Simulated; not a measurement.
A set of 12 reactions (group exchange), with CCSD(T)/CBS values in kJ/mol:

| reaction | ΔE |
| --- | --- |
| `[SiH3]O[SiH2]BS` + `C=S` → `[SiH3]O[SiH3]` + `S=CBS` | -23.6 |
| `CCSC=O` + `CCCC` → `CCCCC=O` + `CCS` | 32.6 |
| `B[CH]([GaH2])[SiH2]F` + `C[SiH3]` → `C[SiH2][GaH2]` + `BC[SiH2]F` | 26.7 |
| `[SiH3][O][Al]([Cl])[Cl]` + `CB(C)C` → `CB(C)C[SiH3]` + `[OH][Al]([Cl])[Cl]` | 93.9 |
| `N#[C][SnH]([C]#N)[C]#N` + `CCCC` → `CCCCC#N` + `N#[C][SnH2][C]#N` | 7.0 |
| `[CH3][Zn][CH2]Cl` + `CC(C)[CH2][AlH2]` → `[CH3][Zn][CH2][AlH2]` + `CC(C)CCl` | -54.5 |
| `OC(F)[TeH]` + `B1N[SiH2]1` → `[TeH]B1N[SiH2]1` + `OCF` | -102.0 |
| `CS[Si]O[SiH3]` + `FC1CO1` → `[SiH]O[SiH3]` + `CSC1(F)CO1` | 154.6 |
| `[SiH3]N([SiH3])[Si]Br` + `CC` → `C[Si]Br` + `CN([SiH3])[SiH3]` | 161.6 |
| `[AlH2][SiH2][O][AlH][SiH3]` + `BCl` → `[AlH2][BH]Cl` + `[SiH3][O][AlH][SiH3]` | 71.1 |
| `O[Si]([SiH3])(S)Cl` + `CC(C)S` → `CC(C)[SiH3]` + `O[Si](S)(S)Cl` | -93.2 |
| `C[Si](F)(F)N=C=O` + `C[Si](C)(C)C` → `C[Si](C)(C)C[Si](C)(F)F` + `N=C=O` | 86.6 |

Calculated with an electronic-structure code (gas phase, PBE0-D4/def2-TZVP geometries, no zero-point term in ΔE). CBS: MP2 limit from def2 TZ/QZ plus the TZ coupled-cluster correction, frozen cores. This one scheme is used for every species. Functionals use def2-TZVPP. B3LYP here is the variant with VWN-RPA as its local correlation; programs differ in this. def2 core potentials past Kr. For Br, Ga, Sn, Te outer-core shells are correlated without core-valence functions, which leaves a few kJ/mol of doubt a bond. Scalar relativity is left out up to krypton. One conformer a species, not always the lowest. Close contacts that the SMILES don't draw, and that count in the energies: H···Al 1.82 Å in `[AlH2][SiH2][O][AlH][SiH3]`.

**Question.** Give the mean, mean absolute and largest difference (level minus CCSD(T)/CBS, kJ/mol) for: PBE-D4, PBE0-D4, B3LYP-D4, ωB97X-V, ωB97M-V, PBE0, B3LYP, SCS-MP2/def2-TZVPP, CCSD(T)/def2-TZVPP, HF/def2-QZVPP, MP2/def2-QZVPP, SCS-MP2/def2-QZVPP, HF/CBS(def2), CCSD/CBS(def2). (Best estimate.)

**Answer.** Computed: 
```tsv
level	mean	mean absolute	largest
PBE-D4	1.0	11.2	26.8
PBE0-D4	-0.4	7.6	21.6
B3LYP-D4	-0.5	5.4	-10.7
ωB97X-V	-2.1	4.4	-11.1
ωB97M-V	-1.6	3.8	-9.6
PBE0	-0.9	6.9	-16.1
B3LYP	-1.6	9.9	-28.4
SCS-MP2/def2-TZVPP	-1.3	4.7	-14.7
CCSD(T)/def2-TZVPP	-1.0	1.1	-2.3
HF/def2-QZVPP	-5.4	16.8	-70.1
MP2/def2-QZVPP	-0.1	4.8	-8.8
SCS-MP2/def2-QZVPP	-0.7	4.6	-14.4
HF/CBS(def2)	-5.4	16.8	-70.2
CCSD/CBS(def2)	-1.4	3.4	-11.2
```

The largest T1 diagnostic in the set is 0.018, for `N=C=O` (customary mark 0.02).

CCSD(T)/CBS is a level of theory with its own doubt, and the functionals carry their triple-zeta basis error, so these figures describe this set and don't rank the functionals.

Wall times of runs on species here (4 to 23 atoms): PBE-D4/def2-TZVPP single point (47 runs), 0.6 to 15 s each on 2 to 6 threads, plus one NVIDIA H100 GPU for 5 of the runs; B97M-V/def2-TZVPP single point (42 runs), 1.7 to 19 s each on 2 to 6 threads, plus one NVIDIA H100 GPU for 4 of the runs; PBE0-D4/def2-TZVP relaxation (47 runs), 2.7 s to 2.6 min each on 2 to 6 threads, plus one NVIDIA H100 GPU for 8 of the runs; PBE0-D4/def2-TZVP vibrational analysis (40 runs), 3.1 s to 8.3 min each on 2 to 4 threads, plus one NVIDIA H100 GPU for 5 of the runs. They ran on various AMD EPYC, Arm Neoverse and Intel Xeon processors (where recorded). Some hosts and some GPUs were shared, so the times are rough. The program was a development build.
